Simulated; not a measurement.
Ideal-gas functions of CH$_{4}$AlClOSi, SMILES `[Cl][AlH][SiH]1CO1` at 400 K and 1 bar, from a frequency run at PBE0-D4/def2-TZVP.

Molar mass 122.56 g/mol, point group C1 (symmetry number 1), electronic degeneracy 1, moments of inertia 108.445, 391.248, 466.13 u Å². Harmonic wavenumbers (cm⁻¹, unscaled): 37, 61, 144, 203, 368, 425, 534, 579, 634, 664, 722, 750, 830, 1037, 1114, 1130, 1466, 1950, 2203, 3090, 3177.

Use S(trans) = R[1.5 ln M + 2.5 ln T − 1.1517]; rotational temperatures θ = 24.2544 K / I; S(rot) = R[ln(√π/σ · √(T³/θAθBθC)) + 1.5]; for each mode x = 1.438777 ν̃/T, S = R[x/(eˣ − 1) − ln(1 − e⁻ˣ)] and H = RT x/(eˣ − 1); 1 cm⁻¹ = 0.0119627 kJ/mol; R = 8.31446 J/(mol·K).

Q: By hand: the entropy, in J/(mol·K).

A: Translation 174.9. Rotation: θ = 0.2237, 0.062, 0.052 K, giving 122.0. Vibration, mode by mode: 25.09, 20.94, 13.88, 11.11, 6.56, 5.55, 4.06, 3.57, 3.06, 2.81, 2.38, 2.20, 1.75, 0.96, 0.77, 0.73, 0.27, 0.06, 0.03, 0.00, 0.00, in all 105.8. Electronic 0.0. Sum 402.7 J/(mol·K).

Q: By hand: H − E and G − E in kJ/mol, counted from the electronic energy.

A: Zero-point energy ½ × 21118 × 0.0119627 = 126.3; thermal vibration 20.4; translation, rotation and pV give 4 RT = 13.3. H − E = 160.0 kJ/mol, and G − E = 160.0 − 400 × 402.7/1000 = -1.1 kJ/mol.

Vibration gives 26 % of the entropy, 59.9 J/(mol·K) of it from the modes under 150 cm⁻¹: soft modes count most, and the harmonic formula is weakest for them. The sum counts one conformer and one mirror image; others add a mixing term.

Wall times of runs on this molecule (9 atoms): PBE0-D4/def2-TZVP relaxation, 59 s; PBE0-D4/def2-TZVP vibrational analysis, 2.6 min. They ran on 4 threads (processor not recorded). The program was a development build.
